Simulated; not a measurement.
Consider the ligand exchange at a Ge–O bond: `C[O][Ge]([F])([F])[F]` + H–F → `[F][Ge]([F])([F])[F]` + CH₃OH.

Gas-phase electronic energies from the program, PBE0-D4/def2-TZVP geometries. CCSD(T)/CBS is the MP2 limit (def2-TZVPP, def2-QZVPP) plus CCSD(T) − MP2 in def2-TZVPP, frozen cores. This one scheme is used for every species. Functionals use def2-TZVPP. For Ge outer-core shells are correlated without core-valence functions, which leaves a few kJ/mol of doubt a bond. Scalar relativity is left out up to krypton. One conformer a species, not always the lowest.

Is it downhill or uphill in electronic energy at CCSD(T)/CBS, and by how much? (An estimate is asked.)

The calculation gave: Downhill: ΔE = -5.3 kJ/mol.

What do these levels give: revPBE-D4, B97M-V, ωB97M-V, PBE-QIDH, CAM-B3LYP, CCSD/def2-SVP, MP2/def2-TZVPP, SCS-MP2/def2-TZVPP, CCSD/def2-TZVPP, MP2/def2-QZVPP, HF/CBS(def2), CCSD/CBS(def2)? (Estimate.)

The calculation gave: revPBE-D4 -11.0, B97M-V -20.9, ωB97M-V -13.7, PBE-QIDH -11.8, CAM-B3LYP -17.6, CCSD/def2-SVP -15.5, MP2/def2-TZVPP -7.2, SCS-MP2/def2-TZVPP -11.0, CCSD/def2-TZVPP -10.9, MP2/def2-QZVPP -5.6, HF/CBS(def2) -23.3, CCSD/CBS(def2) -6.9 kJ/mol.

Largest T1 diagnostic among the species: 0.012.

The D4 term adds +7.5 kJ/mol with B3LYP and +4.2 kJ/mol with PBE0; it sums over pairs of atoms, weighted by their polarisabilities, and B3LYP, whose exchange is more repulsive, gets the larger term. In def2-TZVPP, CCSD(T) changes the Hartree–Fock value by +12.1 kJ/mol (the triples alone add +1.6 kJ/mol) and MP2 changes it by +14.1 kJ/mol. At CCSD(T), def2-SVP lies −9.3 kJ/mol from the extrapolated value and def2-TZVPP −4.0 kJ/mol.

B3LYP here is the variant with VWN-RPA as its local correlation; programs differ in this.

Wall times of runs on species here (2 to 9 atoms): revPBE-D4/def2-TZVPP single point (4 runs), 0.15 to 6.5 s each on 2 to 4 threads; PBE-D4/def2-TZVPP single point (4 runs), 0.2 to 17 s each on 2 to 4 threads; CCSD(T)/def2-TZVPP single point (4 runs), 0.25 to 71 s each on 2 to 4 threads, plus one NVIDIA H100 GPU for one of the runs; MP2/def2-QZVPP single point, 1.8 min on one NVIDIA H100 GPU, with 2 threads. The processor was Intel Xeon 6975P-C (where recorded). Some hosts and some GPUs were shared, and the program was a development build.
